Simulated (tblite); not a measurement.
Compound: C₅H₁₇AlOSi.
Atom-mapped SMILES: `[CH3:1][CH2:2][CH2:3][O+:4]([CH3:5])[AlH2-:6][CH2:7][SiH3:8]` (hydrogens: H9, H10, H11 on C1; H12, H13 on C2; H14, H15 on C3; H16, H17, H18 on C5; H19, H20 on Al6; H21, H22 on C7; H23, H24, H25 on Si8)

Computed with GFN2-xTB (tblite), gas phase: L-BFGS steps from a force-field or distance-geometry start until the largest atomic force falls under 0.01 eV/Å.

Step 163: E = -714.4132 eV
```
atom  x, y, z in Å  |  force x, y, z in eV/Å
C1     -3.1313    0.4598   -0.8124   -0.029   0.012  -0.003
C2     -1.6644    0.2415   -0.4595   -0.032   0.016   0.009
C3     -1.5164   -0.5463    0.8406   -0.016   0.003  -0.015
O4     -0.1589   -0.7725    1.1884   -0.001  -0.026  -0.008
C5      0.4457   -1.8869    0.5711    0.013  -0.013  -0.010
Al6     0.9937    0.4221    2.1164   -0.017   0.020  -0.047
C7      2.1459    1.3282    0.7255    0.026   0.018   0.012
Si8     2.7782    0.5939   -0.8952   -0.023  -0.013   0.011
H9     -3.2143    1.1175   -1.6738    0.001  -0.041  -0.015
H10    -3.6647    0.9206    0.0157    0.041   0.004   0.019
H11    -3.6219   -0.4831   -1.0492    0.038   0.022   0.011
H12    -1.1633    1.2022   -0.3272    0.016  -0.004   0.015
H13    -1.1682   -0.2848   -1.2775   -0.001  -0.009   0.015
H14    -1.9282    0.0370    1.6694   -0.012  -0.010  -0.045
H15    -2.0447   -1.5064    0.7766    0.025   0.020   0.035
H16     1.4799   -1.8970    0.9159    0.002  -0.002   0.005
H17     0.4345   -1.7996   -0.5175    0.001  -0.009   0.026
H18    -0.0514   -2.8132    0.8790    0.008   0.041  -0.018
H19    -0.1610    1.2734    2.7521   -0.029   0.012   0.017
H20     1.6711   -0.6402    3.0535   -0.002  -0.028  -0.009
H21     1.6537    2.2822    0.4717   -0.003  -0.011   0.022
H22     3.0426    1.6350    1.2865   -0.001   0.013   0.023
H23     3.5356   -0.6440   -0.6656   -0.009  -0.030  -0.012
H24     3.6521    1.5148   -1.6315    0.005   0.027  -0.020
H25     1.6447    0.2697   -1.7849    0.000  -0.012  -0.017
```

Step 164: E = -714.4141 eV
```
atom  x, y, z in Å  |  force x, y, z in eV/Å
C1     -3.1365    0.4554   -0.8133   -0.022   0.025   0.008
C2     -1.6687    0.2335   -0.4658   -0.025   0.031   0.005
C3     -1.5158   -0.5425    0.8406   -0.004   0.014  -0.004
O4     -0.1566   -0.7703    1.1815    0.000  -0.023   0.010
C5      0.4433   -1.8887    0.5659    0.004   0.013  -0.009
Al6     0.9969    0.4228    2.1142   -0.009   0.003  -0.056
C7      2.1525    1.3365    0.7310    0.011   0.005   0.012
Si8     2.7813    0.5998   -0.8900   -0.031  -0.015   0.016
H9     -3.2203    1.1038   -1.6819   -0.003  -0.058  -0.011
H10    -3.6619    0.9300    0.0121    0.040   0.006   0.022
H11    -3.6343   -0.4877   -1.0331    0.039   0.020  -0.004
H12    -1.1637    1.1940   -0.3435    0.013  -0.015   0.005
H13    -1.1782   -0.3015   -1.2821   -0.010  -0.003   0.025
H14    -1.9180    0.0503    1.6678   -0.015  -0.010  -0.055
H15    -2.0485   -1.5005    0.7909    0.021   0.007   0.028
H16     1.4767   -1.9030    0.9123    0.005  -0.003   0.002
H17     0.4324   -1.8008   -0.5223    0.008  -0.016   0.015
H18    -0.0589   -2.8117    0.8735    0.003   0.030  -0.013
H19    -0.1533    1.2713    2.7580   -0.043   0.019   0.019
H20     1.6705   -0.6491    3.0425    0.006  -0.028  -0.002
H21     1.6633    2.2923    0.4791    0.004  -0.010   0.023
H22     3.0491    1.6368    1.2958   -0.002   0.017   0.013
H23     3.5334   -0.6409   -0.6583   -0.004  -0.029  -0.015
H24     3.6573    1.5179   -1.6270    0.008   0.027  -0.022
H25     1.6469    0.2768   -1.7798    0.005  -0.007  -0.011
```

Step 165: E = -714.4149 eV
```
atom  x, y, z in Å  |  force x, y, z in eV/Å
C1     -3.1418    0.4505   -0.8139    0.004   0.026   0.009
C2     -1.6730    0.2271   -0.4722    0.003   0.042  -0.003
C3     -1.5142   -0.5377    0.8400    0.017   0.017  -0.012
O4     -0.1540   -0.7672    1.1749    0.006  -0.018   0.019
C5      0.4415   -1.8889    0.5603   -0.004   0.039  -0.009
Al6     0.9990    0.4245    2.1124    0.000  -0.014  -0.048
C7      2.1597    1.3442    0.7376   -0.005  -0.006   0.014
Si8     2.7825    0.6034   -0.8841   -0.026  -0.010   0.013
H9     -3.2276    1.0891   -1.6894   -0.008  -0.057  -0.013
H10    -3.6590    0.9363    0.0091    0.025   0.019   0.036
H11    -3.6440   -0.4928   -1.0185    0.028   0.003  -0.015
H12    -1.1647    1.1879   -0.3599    0.006  -0.030  -0.005
H13    -1.1872   -0.3162   -1.2867   -0.021   0.008   0.038
H14    -1.9082    0.0631    1.6643   -0.027   0.007  -0.038
H15    -2.0497   -1.4937    0.8036    0.005  -0.019   0.018
H16     1.4744   -1.9072    0.9075    0.008  -0.004   0.001
H17     0.4306   -1.8005   -0.5275    0.014  -0.018   0.002
H18    -0.0651   -2.8090    0.8673   -0.002   0.017  -0.004
H19    -0.1475    1.2691    2.7663   -0.048   0.020   0.014
H20     1.6707   -0.6571    3.0318    0.009  -0.023   0.000
H21     1.6746    2.3025    0.4877    0.010  -0.007   0.021
H22     3.0565    1.6372    1.3056   -0.004   0.018   0.001
H23     3.5290   -0.6406   -0.6511   -0.001  -0.023  -0.017
H24     3.6594    1.5196   -1.6235    0.005   0.017  -0.018
H25     1.6470    0.2806   -1.7736    0.008  -0.001  -0.004
```

Question: Estimate the geometry and energy of step 166. (The exact step hangs on the optimiser's Hessian estimate; all steps are aligned on step 165, rigid shifts and turns removed.)

Answer: E = -714.4157 eV, largest force 0.057 eV/Å
```
atom  x, y, z in Å  |  force x, y, z in eV/Å
C1     -3.1495    0.4433   -0.8138    0.012   0.024   0.018
C2     -1.6786    0.2188   -0.4818    0.021   0.032   0.000
C3     -1.5117   -0.5297    0.8392    0.012   0.017   0.002
O4     -0.1499   -0.7634    1.1662   -0.004  -0.004   0.022
C5      0.4382   -1.8888    0.5508    0.000   0.051  -0.001
Al6     1.0018    0.4249    2.1106    0.008  -0.023  -0.026
C7      2.1697    1.3532    0.7474   -0.027  -0.024   0.016
Si8     2.7858    0.6090   -0.8752   -0.012  -0.007   0.004
H9     -3.2393    1.0658   -1.7008   -0.016  -0.055   0.005
H10    -3.6546    0.9465    0.0075    0.025   0.007   0.001
H11    -3.6572   -0.5018   -0.9972    0.025   0.015  -0.007
H12    -1.1663    1.1795   -0.3860    0.004  -0.041  -0.008
H13    -1.2009   -0.3374   -1.2930   -0.032   0.017   0.044
H14    -1.8935    0.0854    1.6595   -0.024  -0.005  -0.051
H15    -2.0534   -1.4835    0.8227    0.011   0.000   0.009
H16     1.4717   -1.9127    0.8957    0.007  -0.002   0.002
H17     0.4250   -1.8007   -0.5366    0.015  -0.019  -0.009
H18    -0.0727   -2.8056    0.8593   -0.008   0.007  -0.001
H19    -0.1427    1.2652    2.7769   -0.040   0.012   0.000
H20     1.6725   -0.6664    3.0210    0.007  -0.017  -0.004
H21     1.6899    2.3141    0.5008    0.006   0.006   0.013
H22     3.0661    1.6388    1.3193    0.003   0.014  -0.005
H23     3.5248   -0.6402   -0.6422    0.001  -0.011  -0.020
H24     3.6649    1.5219   -1.6182   -0.004   0.002  -0.007
H25     1.6488    0.2878   -1.7642    0.009   0.006   0.002
```

The energy changes by -0.0008 eV. The first-order estimate −F·Δx gives -0.0012 eV and the mean of the old and new forces, exact on a quadratic surface, -0.0008 eV. The step makes an angle of 85° with the force vector and moves no atom by more than 0.028 Å.

What follows is the cost of the whole relaxation. Hardware: an Arm Neoverse N1 with one thread, shared host. Cost: 4.3 s of wall time.
